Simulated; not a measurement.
All-electron atom: In2+ in [Kr] 4d10 5s0.5 4f0.5 (fractional occupations, a model configuration). All-electron calculation, scalar-relativistic Kohn-Sham, PBEsol, spin-polarised, spherical densities, finite nucleus; open shells are filled with parallel spins first (spin-orbit coupling, left out, can overturn this in heavy ions); Fermi nuclear charge, rms radius 4.6156 fm. Program: a radial shooting solver on a logarithmic mesh with Libxc functionals.

X-ray form factor f0, the Fourier transform of the density (f0(0) = 47):

sin(theta)/lambda (1/angstrom),f0 (electrons)
0.05,46.199
0.1,44.494
0.15,42.302
0.2,39.703
0.25,36.930
0.3,34.193
0.4,29.287
0.5,25.420
0.6,22.537
0.8,18.718
1,16.026
1.25,13.074
1.5,10.497
2,7.099

Run time: the calculation behind this took 0.32 s of wall time on one thread of Arm Neoverse N1. The host was shared with other jobs.
